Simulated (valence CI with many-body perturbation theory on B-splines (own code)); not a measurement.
**Bh²⁴⁺: electric-dipole lines**

Method: valence CI with perturbative core correlation (CI+MBPT): five valence electrons over a frozen Dirac-Fock core [Xe] 4f14 5d10, radial functions for each j: 7 s, 7 p, 7 d, 7 f, 4 g, 2 h, with the one-electron correlation potential Σ1, the two-electron term Σ2, the three-electron term Σ3, Breit, model QED; selected CI, second order for the rest, scaled by the run's own slope (own B-spline code, finite nucleus).

No measured spectrum was set against this ion. As an estimate, terms of the open shell hold to a few per cent of their energy, and close levels can change places; configurations with another count of f electrons can be misplaced by thousands of cm⁻¹. Among the levels kept, up to 1000 cm⁻¹ of a level comes from second order outside the variational space, and about a tenth of that is noise between levels of different J, which matters for small intervals. The start configuration was taken from a lighter ion of the sequence.

Lines 151 to 200 of 554 in falling wavelength, among levels below 245700 cm⁻¹, chosen from the strongest by gf and those to the six lowest levels. Wavelengths and rates use the calculated energies, so an error of 2000 cm⁻¹ moves a line at 118.8 nm by 2.4 % and its rate by three times that or more. Electric multipoles are in the length gauge, E1 and E2 with the static RPA response of the core. Weak lines are less certain than strong ones. Lines between different terms over intervals too small for the method are left out, as are lines whose strength nearly cancels. Where a level lies close to another of its J and parity, the split of strength between their lines is uncertain. The highest levels of a list are the least certain.

Levels are named by their leading jj configuration (3d3/2^4 stands for four electrons in 3d with j = 3/2), which in mixed levels can hold well under half, so a name can repeat and another be missing. Letters in brackets count levels of one name in rising energy.

```tsv
λ vac (nm)	Upper	Lower	A (s⁻¹)	S (a.u.)
118.8	(5f5/2^2 5f7/2^2 6s) J=5/2 [b]	(5f5/2^2 5f7/2 6s^2) J=3/2 [b]	6.12e+04	3.04e-04
118.8	(5f5/2 5f7/2^3 6s) J=9/2 [d]	(5f5/2 5f7/2^2 6s^2) J=7/2 [c]	1.86e+05	1.54e-03
118.7	(5f5/2^2 5f7/2^2 6s) J=5/2 [b]	(5f5/2^2 5f7/2 6s^2) J=5/2 [b]	1.36e+05	6.76e-04
118.7	(5f5/2^2 5f7/2^2 6s) J=3/2 [a]	(5f5/2^2 5f7/2 6s^2) J=1/2	6.69e+04	2.21e-04
118.4	(5f5/2^2 5f7/2^2 6s) J=13/2 [h]	(5f7/2^3 6s^2) J=15/2	2.32e+04	2.66e-04
117.6	(5f5/2^3 5f7/2 6s) J=7/2 [e]	(5f5/2^2 5f7/2 6s^2) J=7/2 [b]	4.97e+04	3.19e-04
117.5	(5f5/2^4 5f7/2) J=5/2 [b]	(5f5/2^3 5f7/2 6s) J=3/2 [d]	7.52e+04	3.61e-04
117.4	(5f5/2^4 5f7/2) J=15/2	(5f5/2^3 5f7/2 6s) J=13/2 [b]	6.53e+04	8.35e-04
117.4	(5f5/2^2 5f7/2^2 6s) J=17/2 [a]	(5f5/2^2 5f7/2 6s^2) J=15/2	2.13e+04	3.06e-04
116.7	(5f5/2 5f7/2^3 6s) J=15/2 [b]	(5f5/2 5f7/2^2 6s^2) J=17/2	9.49e+04	1.19e-03
116.7	(5f5/2^4 5f7/2) J=3/2 [b]	(5f5/2^2 5f7/2^2 6s) J=5/2 [a]	1.76e+05	5.51e-04
116.5	(5f5/2 5f7/2^3 6s) J=13/2 [b]	(5f5/2 5f7/2^2 6s^2) J=13/2 [b]	4.20e+04	4.58e-04
116.2	(5f5/2^4 5f7/2) J=9/2 [b]	(5f5/2^3 5f7/2 6s) J=9/2 [d]	6.98e+04	5.40e-04
115.8	(5f5/2^3 5f7/2 6s) J=9/2 [c]	(5f5/2^2 5f7/2 6s^2) J=9/2 [a]	1.13e+04	8.65e-05
115.2	(5f5/2^2 5f7/2^2 6s) J=11/2 [g]	(5f5/2 5f7/2^2 6s^2) J=11/2 [a]	3.35e+04	3.03e-04
114.7	(5f5/2^2 5f7/2^2 6s) J=9/2 [i]	(5f5/2 5f7/2^2 6s^2) J=9/2 [b]	1.03e+05	7.66e-04
113.7	(5f5/2^4 5f7/2) J=9/2 [b]	(5f5/2^3 5f7/2 6s) J=9/2 [c]	1.02e+05	7.41e-04
113.5	(5f5/2^4 5f7/2) J=13/2	(5f5/2^3 5f7/2 6s) J=15/2 [b]	4.18e+04	4.22e-04
113.2	(5f5/2 5f7/2^3 6s) J=13/2 [d]	(5f7/2^3 6s^2) J=15/2	2.48e+04	2.48e-04
113.1	(5f5/2^3 5f7/2^2) J=9/2	(5f5/2^3 5f7/2 6s) J=7/2 [d]	3.90e+04	2.78e-04
112.9	(5f5/2 5f7/2^3 6s) J=9/2 [c]	(5f5/2 5f7/2^2 6s^2) J=7/2 [b]	3.46e+04	2.46e-04
112.5	(5f5/2 5f7/2^3 6s) J=9/2 [c]	(5f5/2 5f7/2^2 6s^2) J=9/2 [c]	2.34e+05	1.64e-03
112.5	(5f5/2^2 5f7/2^2 6s) J=3/2 [g]	(5f5/2 5f7/2^2 6s^2) J=3/2 [b]	1.61e+05	4.53e-04
112.3	(5f5/2^2 5f7/2^2 6s) J=13/2 [g]	(5f5/2 5f7/2^2 6s^2) J=13/2 [b]	2.42e+04	2.37e-04
112.1	(5f5/2 5f7/2^3 6s) J=3/2 [a]	(5f5/2 5f7/2^2 6s^2) J=5/2 [b]	2.00e+05	5.56e-04
111.8	(5f5/2^2 5f7/2^2 6s) J=13/2 [a]	(5f5/2^2 5f7/2 6s^2) J=13/2	1.20e+04	1.15e-04
111.6	(5f5/2 5f7/2^3 6s) J=13/2 [b]	(5f5/2 5f7/2^2 6s^2) J=11/2 [b]	1.24e+05	1.19e-03
111.5	(5f5/2^2 5f7/2^2 6s) J=9/2 [a]	(5f5/2^2 5f7/2 6s^2) J=7/2 [b]	4.56e+04	3.12e-04
111.4	(5f5/2^2 5f7/2^2 6s) J=7/2 [f]	(5f5/2 5f7/2^2 6s^2) J=7/2 [a]	7.55e+04	4.12e-04
111.2	(5f5/2^3 5f7/2 6s) J=9/2 [f]	(5f5/2^2 5f7/2 6s^2) J=9/2 [b]	3.30e+04	2.24e-04
110.9	(5f5/2^4 5f7/2) J=9/2 [a]	(5f5/2^3 5f7/2 6s) J=9/2 [b]	3.05e+04	2.05e-04
110.8	(5f5/2^2 5f7/2^2 6s) J=9/2 [c]	(5f5/2^2 5f7/2 6s^2) J=9/2 [b]	3.87e+04	2.60e-04
110.7	(5f5/2^3 5f7/2 6s) J=3/2 [a]	(5f5/2^3 6s^2) J=3/2	3.36e+04	8.99e-05
110.1	(5f5/2^4 5f7/2) J=13/2	(5f5/2^3 5f7/2 6s) J=13/2 [b]	7.55e+04	6.96e-04
109.9	(5f5/2 5f7/2^3 6s) J=5/2 [b]	(5f5/2 5f7/2^2 6s^2) J=7/2 [b]	5.61e+04	2.20e-04
109.6	(5f5/2^2 5f7/2^2 6s) J=11/2 [j]	(5f5/2 5f7/2^2 6s^2) J=11/2 [b]	6.08e+04	4.73e-04
109.2	(5f5/2^2 5f7/2^2 6s) J=9/2 [g]	(5f5/2 5f7/2^2 6s^2) J=7/2 [a]	1.61e+05	1.04e-03
109.2	(5f5/2^2 5f7/2^2 6s) J=11/2 [g]	(5f5/2 5f7/2^2 6s^2) J=9/2 [a]	4.05e+04	3.12e-04
109.1	(5f5/2^2 5f7/2^2 6s) J=7/2 [a]	(5f5/2^2 5f7/2 6s^2) J=7/2 [b]	1.27e+05	6.53e-04
109.0	(5f5/2 5f7/2^3 6s) J=11/2 [a]	(5f5/2 5f7/2^2 6s^2) J=13/2 [b]	3.04e+04	2.33e-04
108.9	(5f5/2 5f7/2^3 6s) J=7/2 [c]	(5f5/2 5f7/2^2 6s^2) J=7/2 [b]	4.08e+04	2.08e-04
108.5	(5f5/2 5f7/2^3 6s) J=15/2 [a]	(5f5/2 5f7/2^2 6s^2) J=15/2	2.22e+04	2.24e-04
108.4	(5f5/2 5f7/2^3 6s) J=9/2 [d]	(5f5/2 5f7/2^2 6s^2) J=7/2 [b]	4.14e+04	2.60e-04
108.3	(5f5/2 5f7/2^3 6s) J=11/2 [d]	(5f5/2 5f7/2^2 6s^2) J=9/2 [c]	3.68e+04	2.77e-04
108.2	(5f5/2^2 5f7/2^2 6s) J=11/2 [h]	(5f5/2 5f7/2^2 6s^2) J=11/2 [a]	3.22e+04	2.42e-04
108.1	(5f5/2 5f7/2^3 6s) J=9/2 [d]	(5f5/2 5f7/2^2 6s^2) J=9/2 [c]	3.16e+04	1.97e-04
107.8	(5f5/2^2 5f7/2^2 6s) J=7/2 [g]	(5f5/2 5f7/2^2 6s^2) J=7/2 [a]	6.62e+04	3.27e-04
107.8	(5f5/2^2 5f7/2^2 6s) J=13/2 [g]	(5f5/2 5f7/2^2 6s^2) J=11/2 [b]	1.48e+05	1.28e-03
107.3	(5f5/2^4 5f7/2) J=9/2 [b]	(5f5/2^3 5f7/2 6s) J=11/2 [c]	2.09e+05	1.28e-03
107.3	(5f5/2^2 5f7/2^2 6s) J=15/2 [a]	(5f5/2^2 5f7/2 6s^2) J=13/2	9.61e+03	9.38e-05
```

The run behind this took 31 min of wall time on one thread of Intel Xeon at 2.3 GHz. The host was shared with other jobs.
